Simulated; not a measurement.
Compare A (`NCC([SiH3])S`) with its isomer B (`CNCS[SiH3]`).

Program: an electronic-structure code. Geometries: PBE0-D4/def2-TZVP. ΔE: electronic, gas phase. CBS: MP2 limit from def2 TZ/QZ plus the TZ coupled-cluster correction, frozen cores. Functionals use def2-TZVPP. B3LYP here is the variant with VWN-RPA as its local correlation; programs differ in this. One conformer a species, not always the lowest.

**Question.** Which isomer does CCSD(T)/CBS put lower? Give the gap. (Best estimate.)

**Answer.** The program gave: B, by 7.4 kcal/mol.

**Question.** Give E(B) − E(A) in kcal/mol with ωB97M-V, r2SCAN-D4, CCSD(T)/def2-TZVPP, HF/def2-TZVPP, B3LYP, CCSD/def2-TZVPP, B3LYP-D4. (Best estimate.)

**Answer.** The calculation gave: ωB97M-V -7.1, r2SCAN-D4 -10.1, CCSD(T)/def2-TZVPP -6.9, HF/def2-TZVPP -10.5, B3LYP -11.0, CCSD/def2-TZVPP -7.0, B3LYP-D4 -9.4. None reverses the order clearly.

Largest T1 diagnostic: 0.011.

In def2-TZVPP, CCSD(T) changes the Hartree–Fock value by +3.6 kcal/mol (the triples alone add +0.0 kcal/mol) and MP2 changes it by +3.6 kcal/mol. From PBE to PBE0 (25 % exact exchange), in def2-TZVPP and without D4, E(B) − E(A) moves by +0.9 kcal/mol.

Wall times of runs on species here (14 atoms): PBE0-D4/def2-TZVPP single point (2 runs), 3 to 4.5 s each; CCSD(T)/def2-TZVPP single point (2 runs), 7.1 min each. They ran on 4 threads of Intel Xeon Platinum 8488C. The hosts were shared, so the times are rough. The program was a development build.
